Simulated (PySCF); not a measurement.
**Two-component Hartree-Fock for Sg⁷⁰⁺ (seaborgium, charge +70)**

Start: [Kr]. Calculated with PySCF 2.14 in an even-tempered Gaussian basis (17 s from 6.2 bohr⁻², ratio 2.6; 16 p from 8 bohr⁻², ratio 2.6; 11 d from 8 bohr⁻², ratio 2.6; 5 f from 8.2 bohr⁻², ratio 2.8): generalised Hartree-Fock with the X2C-1e Hamiltonian and a Gaussian nucleus; spin-orbit coupling (SO) screened by Boettger's factors.

| spinor shell | electrons | ε, screened SO (eV) | weight of nominal j (screened SO) | rms radius, screened SO (bohr) |
| --- | --- | --- | --- | --- |
| 1s1/2 | 2 | -170362.3 | 1.000 | 0.0120 |
| 2s1/2 | 2 | -37598.6 | 1.000 | 0.0491 |
| 2p1/2 | 2 | -36585.6 | 1.000 | 0.0404 |
| 2p3/2 | 4 | -28619.8 | 1.000 | 0.0519 |
| 3s1/2 | 2 | -13185.3 | 1.000 | 0.125 |
| 3p1/2 | 2 | -12733.1 | 1.000 | 0.117 |
| 3p3/2 | 4 | -10745.3 | 1.000 | 0.138 |
| 3d3/2 | 4 | -10086.4 | 1.000 | 0.119 |
| 3d5/2 | 6 | -9717.6 | 1.000 | 0.124 |
| 4s1/2 | 2 | -6298.8 | 1.000 | 0.252 |
| 4p1/2 | 2 | -6084.5 | 1.000 | 0.246 |
| 4p3/2 | 4 | -5406.5 | 1.000 | 0.276 |

```
   quantity   screened SO
E (hartree)  -36257.02728
        M_J             0
       ⟨J²⟩         0.000
       ⟨L²⟩         0.436
       ⟨S²⟩         0.436
```

Breit and QED terms are absent; they matter most for the inner s and p1/2 levels.

Densities and radii are taken from the X2C orbitals without a picture-change correction, which distorts them close to the nucleus.

Cost: the PySCF run behind this needed 18 s (wall time) on one thread of Arm Neoverse V2. The host was shared with other jobs, which can slow a run. Work shared with other runs, such as the integrals, isn't counted.
